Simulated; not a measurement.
The numbers below are computed, except where a source is named.
Hs2+, configuration [Rn] 5f14 6d5 7s1 (the NIST ground configuration). Level of theory: scalar-relativistic Kohn-Sham, LDA (Slater exchange, VWN5 correlation), spin-polarised, spherical densities, point nucleus; open shells are filled with parallel spins first (spin-orbit coupling, left out, can overturn this in heavy ions) (a radial shooting solver on a logarithmic mesh with Libxc functionals).

Radial electron density D(r) = 4 pi r^2 rho(r):

| r (bohr) | D(r) (e/bohr) | spin D(r) |
|---|---|---|
| 0.002545 | 125.0 | 0.00414 |
| 0.002962 | 137.1 | 0.00426 |
| 0.003476 | 148.6 | 0.00423 |
| 0.004047 | 157.7 | 0.00400 |
| 0.004711 | 164.1 | 0.00353 |
| 0.005529 | 167.3 | 0.00277 |
| 0.006436 | 166.5 | 0.00181 |
| 0.007553 | 162.0 | 0.000635 |
| 0.008793 | 155.1 | -0.000475 |
| 0.01024 | 147.6 | -0.00132 |
| 0.01201 | 141.9 | -0.00154 |
| 0.01398 | 141.6 | -0.000691 |
| 0.01628 | 148.8 | 0.00165 |
| 0.01911 | 165.0 | 0.00621 |
| 0.02224 | 186.0 | 0.0130 |
| 0.02589 | 207.2 | 0.0229 |
| 0.03039 | 221.7 | 0.0379 |
| 0.03537 | 222.2 | 0.0582 |
| 0.04151 | 208.4 | 0.0881 |
| 0.04833 | 189.4 | 0.124 |
| 0.05626 | 177.3 | 0.162 |
| 0.06602 | 182.5 | 0.187 |
| 0.07686 | 201.9 | 0.177 |
| 0.08948 | 219.5 | 0.120 |
| 0.105 | 216.3 | 0.0307 |
| 0.1222 | 189.8 | -0.0254 |
| 0.1434 | 158.1 | 0.0165 |
| 0.167 | 148.4 | 0.155 |
| 0.1944 | 160.5 | 0.291 |
| 0.2281 | 170.4 | 0.290 |
| 0.2656 | 153.1 | 0.140 |
| 0.3092 | 114.6 | 0.0210 |
| 0.3628 | 78.87 | 0.141 |
| 0.4224 | 66.39 | 0.449 |
| 0.4918 | 67.46 | 0.652 |
| 0.5771 | 65.81 | 0.500 |
| 0.6718 | 55.80 | 0.150 |
| 0.7884 | 41.88 | 0.0358 |
| 0.9178 | 30.88 | 0.509 |
| 1.068 | 22.89 | 1.51 |
| 1.254 | 16.44 | 2.72 |
| 1.46 | 11.47 | 3.54 |
| 1.699 | 7.633 | 3.75 |
| 1.994 | 4.783 | 3.29 |
| 2.322 | 2.935 | 2.45 |
| 2.703 | 1.658 | 1.54 |
| 3.172 | 0.7819 | 0.761 |
| 3.692 | 0.3133 | 0.310 |
| 4.333 | 0.09186 | 0.0916 |
| 5.044 | 0.02129 | 0.0213 |
| 5.872 | 0.003536 | 0.00354 |
| 6.891 | 0.0003540 | 0.000354 |

D(r) has 5 maxima, at r = 0.00580, 0.0329, 0.0954, 0.226, 0.520 bohr, and minima at 0.0130, 0.0586, 0.163, 0.440 bohr, inside which lie 1.78, 10.57, 30.22, 63.09 electrons.

The run behind this took 0.5 s on one thread (processor not recorded).
